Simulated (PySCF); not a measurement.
Frontier orbitals and the lowest excitations

Species: ZrCpMe3, C8H14Zr (singlet state).
Cartesian coordinates in Å at the PBE0-D3(BJ)/def2-SVP level; atoms count from 1:
```
atom  x, y, z in Å
Zr1   -0.0013    0.0025   -0.4486
C2     0.6736   -1.0110    1.7547
C3    -0.7418   -0.9946    1.7445
C4    -1.1572    0.3594    1.7587
C5    -0.0017    1.1751    1.7812
C6     1.1335    0.3269    1.7787
H7     1.3018   -1.9016    1.7253
H8    -1.3947   -1.8653    1.7277
H9    -2.1869    0.7161    1.7402
H10    0.0092    2.2644    1.7891
H11    2.1745    0.6459    1.7903
C12    2.0754    0.0226   -1.2609
H13    2.6185    0.9643   -1.0644
H14    1.9581   -0.0608   -2.3615
H15    2.7252   -0.8090   -0.9380
C16   -1.0244    1.8042   -1.2739
H17   -2.0883    1.9003   -0.9954
H18   -0.9827    1.6860   -2.3765
H19   -0.5301    2.7611   -1.0310
C20   -1.0408   -1.7711   -1.3146
H21   -2.1114   -1.8471   -1.0558
H22   -0.5713   -2.7418   -1.0771
H23   -0.9799   -1.6366   -2.4145
```

Computed, not measured: PySCF 2.14.0, density-fitted response routines, TDDFT B3LYP/def2-SVPD, vertical, gas phase, core orbitals frozen in the response, def2 core potentials past Kr. Spin–orbit coupling is left out.

Frontier orbitals with the atoms that hold most of them (Löwdin shares over 4%, at most four atoms):

```csv
orbital,ε (eV),atoms
HOMO-3,-7.31,"Zr1 19%, C6 16%, C3 16%, C5 11%"
HOMO-2,-7.16,"C12 19%, C20 19%, Zr1 18%, C16 17%"
HOMO-1,-6.85,"C12 21%, Zr1 20%, C16 20%, C4 6%"
HOMO,-6.84,"C20 26%, Zr1 20%, C3 9%, C16 8%"
LUMO,-1.10,"Zr1 54%, C2 9%, C12 6%, C20 6%"
LUMO+1,-1.09,"Zr1 54%, C4 8%, C16 7%, C5 6%"
LUMO+2,-0.67,"Zr1 62%, C20 5%, C12 5%, C16 5%"
```

Within 0.005 eV of a neighbour in this list lie HOMO-1/HOMO.

(1) The HOMO–LUMO gap is 5.75 eV. Where does the response calculation put the lowest singlet, and from which orbitals?

Results:

(1) S1 is at 4.39 eV (f = 0.0000), 1.35 eV below the gap, made of HOMO-1/HOMO→LUMO (≥52%), HOMO-1/HOMO→LUMO+1 (≥26%). 

For S1 the Löwdin share of zirconium is 20% in HOMO and 54% in LUMO.

Next come S2 at 4.53 eV (f 0.0007), HOMO-1/HOMO→LUMO+1 (≥50%), HOMO-1/HOMO→LUMO (≥20%); S3 at 4.53 eV (f 0.0015), HOMO-1/HOMO→LUMO+1 (≥45%), HOMO-1/HOMO→LUMO (≥24%); S4 at 4.73 eV (f 0.0039), HOMO-1/HOMO→LUMO+1 (≥47%), HOMO-1/HOMO→LUMO (≥31%); S5 at 4.87 eV (f 0.0014), HOMO-1/HOMO→LUMO+2 (≥46%), HOMO-2→LUMO (26%), HOMO-2→LUMO+1 (15%).

Orbitals of the list HOMO-3 to LUMO+2 that lie within 0.01 eV of each other are written together with a slash and their weights summed (≥ marks a lower bound); for degenerate orbitals outside that list single weights are arbitrary.

Löwdin shares depend on the basis, the more so with diffuse functions.

Run time: the TDDFT B3LYP/def2-SVPD run behind this (23 atoms in its input) took 2.6 min of wall time on one thread of Arm Neoverse V1, with a peak memory of 1.5 GiB. The host was shared, so the time is rough.
